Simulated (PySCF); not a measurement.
CH8FNOSi2, SMILES O(C)[SiH2][Si@H](F)N. Heavy atoms are numbered as in [CH3:1][O:2][SiH2:3][Si@@H:4]([NH2:5])[F:6]. Hydrogens are named by the atom that carries them.

The structure is a stationary point at PBE0-D3(BJ)/def2-SVP. The structure was generated by enumeration; whether it is a known compound was not checked. One conformer was computed; it need not be the lowest.

Method: PySCF with PBE/def2-TZVP.

Atomic charges (e), one atom of each kind:

```tsv
atom	IAO	Mulliken	meta-Löwdin	Löwdin
C1 (CH3)	-0.21	-0.22	-0.13	-0.39
O2	?	-0.30	-0.57	0.07
Si3 (SiH2)	?	0.19	0.54	0.07
Si4 (SiH)	0.99	0.50	0.86	-0.04
N5 (NH2)	?	-0.57	-0.70	-0.24
F6	?	-0.29	-0.50	-0.01
H on C1	?	0.11	0.10	0.10
H on Si3	-0.14	-0.05	-0.10	-0.03
H on Si4	-0.13	-0.05	-0.10	-0.03
H on N5	0.28	0.23	0.24	0.16
```

**Question.** Complete the blanks. (Estimate from the structure and the level; the computed values follow.)

**Answer.** 
- O2, IAO: -0.61
- Si3 (SiH2), IAO: 0.63
- N5 (NH2), IAO: -0.83
- F6, IAO: -0.53
- H on C1, IAO: 0.13

**Question.** Give the Mayer and Wiberg (Löwdin basis) orders of the bonds. (Estimate from the structure and the level; the computed values follow.)

**Answer.** 
```tsv
bond	Mayer	Wiberg
C1–O2	0.99	1.56
O2–Si3	1.19	1.57
Si3–Si4	0.93	1.04
Si4–N5	1.21	1.60
Si4–F6	1.11	1.70
```
